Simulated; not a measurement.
Born–Oppenheimer molecular dynamics of ClH5Sn (7 atoms, charge 0, multiplicity 1). It starts at the highest image of a converged band. Of that band: A vibrational analysis at the climbing image gives 2 clearly imaginary modes (1015i, 100i cm⁻¹): a point of higher order, so a lower path passes nearby.

Level of theory: RKS BLYP-D4/def2-SVP.

- ensemble: NVE (velocity Verlet)
- time step: 0.5 fs
- steps asked: 200
- starting velocities drawn for: 100 K
- seed: 2310

First frame:

```xyz
7
Properties=species:S:1:pos:R:3
Sn -0.207 0.000 -0.176
Cl -0.145 0.000 2.723
H 1.504 0.000 0.088
H -0.684 1.470 -0.960
H -0.684 -1.470 -0.960
H -1.919 0.000 0.872
H -1.420 0.000 1.731
```

Q: What does the run give?

A: All steps were run.

```json
{"steps done": "200", "time covered": "100 fs", "mean temperature over the second half": "1432 K", "spread of the potential energy over the second half": "12.2 meV per atom", "mean potential energy of the second half above the start": "-123.0 meV per atom"}
```

The conserved energy stayed within 0.17 meV per atom of its start (net change 0.043 meV per atom), so the integration is sound. The kinetic energy rose, since the run started high on the potential surface and went downhill. It ends in pieces (ClH + H4Sn), so much of that is their flight and rotation, not heat. A run of 0.1 ps of so small a system gives no equilibrium averages. The orbitals stay closed-shell, which can raise the energy where a bond breaks towards radicals; this wasn't checked here.

Q: What happens to the structure?

A: Between its relaxed ends the band would form Sn1–H6, Cl2–H7 and break Sn1–Cl2, H6–H7. These pairs go: Sn1–H6 2.01 → 1.62 Å, Cl2–H7 1.62 → 1.37 Å, Sn1–Cl2 2.90 → 4.29 Å, H6–H7 0.99 → 4.97 Å. In the last frame they stand as after the step (other bonds may differ from the relaxed reactants and products). It ends as ClH + H4Sn. Pairs count as bonded within 1.25 times the sum of covalent radii (0.12 Å more for H–H). Another seed would give other details.

Q: How do temperature and energy run in time?

A: 
```
time (fs)  T (K)  potential energy less start (eV)  conserved less start (meV/atom)
        0    100                             0.000                             0.00
        3     54                             0.030                             0.03
        6     33                             0.044                             0.04
        9     74                             0.017                             0.01
       12     58                             0.027                             0.03
       15     88                             0.008                             0.05
       18    262                            -0.104                             0.00
       21    345                            -0.159                            -0.05
       24    384                            -0.184                             0.02
       27    547                            -0.289                            -0.03
       30    660                            -0.362                             0.02
       33    861                            -0.493                            -0.11
       36    773                            -0.434                             0.10
       39    946                            -0.547                            -0.09
       42    917                            -0.528                             0.02
       45    996                            -0.579                            -0.08
       48   1036                            -0.605                             0.05
       51   1185                            -0.702                            -0.09
       54   1089                            -0.638                             0.07
       57   1345                            -0.805                            -0.11
       60   1375                            -0.824                             0.03
       63   1398                            -0.840                            -0.05
       66   1383                            -0.829                             0.02
       69   1538                            -0.930                            -0.13
       72   1398                            -0.838                             0.10
       75   1520                            -0.919                            -0.07
       78   1480                            -0.892                             0.02
       81   1561                            -0.945                            -0.09
       84   1536                            -0.928                             0.05
       87   1602                            -0.971                            -0.10
       90   1383                            -0.829                             0.08
       93   1536                            -0.929                            -0.11
       96   1504                            -0.907                             0.04
       99   1502                            -0.907                            -0.05
```

The run took 100 s on 1 thread of AMD EPYC 9R45 96-Core Processor (Zen 5), with other jobs on the host, peak memory 0.14 GiB.
